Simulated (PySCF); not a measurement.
**Electronic structure of Ac⁸⁶⁺ (actinium, charge +86) at the UHF level**

Configuration: [He] 2s1, 2S determinant. Computed with PySCF 2.14 in an even-tempered Gaussian basis (18 s from 75 bohr⁻², ratio 2.2; 8 p from 110 bohr⁻², ratio 2.4; 5 d from 340 bohr⁻², ratio 2.4; 5 f from 510 bohr⁻², ratio 2.4; 4 g from 770 bohr⁻², ratio 2.4), with scalar relativity by spin-free X2C-1e.

```json
{
 "Total energy": "-10030.849694 hartree",
 "One-electron energy": "-10148.0345 hartree",
 "Hartree (Coulomb) energy": "201.9030 hartree",
 "Exchange energy": "-84.7181 hartree",
 "⟨S²⟩": "0.7500",
 "⟨L²⟩": "0.000",
 "Sum of ⟨r⟩": "0.08347 bohr",
 "Sum of ⟨r²⟩": "0.004387 bohr²"
}
```

```tsv
shell	electrons	mean orbital energy (hartree)	rms radius, mean of both spins (bohr)
1s α	1	-4401.15420	0.0160
1s β	1	-4397.35936	0.0160
2s α	1	-1115.15129	0.0623
```

Densities and radii are taken from the X2C orbitals without a picture-change correction, which distorts them close to the nucleus.
